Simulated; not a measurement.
Consider the formal exchange of groups at the Se–Si bond: `C[Si](F)(Cl)[SeH]` + `C1=NCO1` → `[SeH]C1=NCO1` + `C[SiH](F)Cl`.

Computed with an electronic-structure code on PBE0-D4/def2-TZVP structures; ΔE is electronic, products minus reactants. CCSD(T)/CBS is the MP2 limit (def2-TZVPP, def2-QZVPP) plus CCSD(T) − MP2 in def2-TZVPP, frozen cores. DFT in def2-TZVPP. For Se outer-core shells are correlated without core-valence functions, which leaves a few kJ/mol of doubt a bond. Scalar relativity is left out up to krypton. Each species was taken in one conformer, which may not be the lowest.

| level | ΔE (kJ/mol) |
| --- | --- |
| PBE0-D4 | 97.2 |
| ωB97M-V | 97.5 |
| CCSD/def2-TZVPP | 93.7 |
| HF/def2-QZVPP | 95.4 |

Q: What does CCSD(T)/CBS give? (Estimate.)

A: the program gave: +99.1 kJ/mol. The listed levels differ from it by -1.9, -1.6, -5.4, -3.7 kJ/mol.

Largest T1 diagnostic among the species: 0.015.

The D4 term adds +4.7 kJ/mol with B3LYP and +2.5 kJ/mol with PBE0; it sums over pairs of atoms, weighted by their polarisabilities, and B3LYP, whose exchange is more repulsive, gets the larger term. In def2-TZVPP, CCSD(T) changes the Hartree–Fock value by −3.2 kJ/mol (the triples alone add −1.2 kJ/mol) and MP2 changes it by −3.4 kJ/mol.

B3LYP here is the variant with VWN-RPA as its local correlation; programs differ in this.

CCSD(T)/CBS has its own doubt, a few kJ/mol and more with outer-core shells, so smaller differences from it don't rank the levels.

Wall times of runs on species here (7 to 9 atoms): PBE0-D4/def2-TZVPP single point (4 runs), 1.8 to 7.5 s each; wB97M-V/def2-TZVPP single point (4 runs), 7 to 26 s each; PBE0-D4/def2-TZVP relaxation (4 runs), 15 to 57 s each; PBE0-D4/def2-TZVP vibrational analysis (3 runs), 62 s to 5.4 min each. They ran on 2 to 4 threads of Arm Neoverse N1 or Arm Neoverse V1 (where recorded). Some hosts were shared, so the times are rough. The program was a development build.
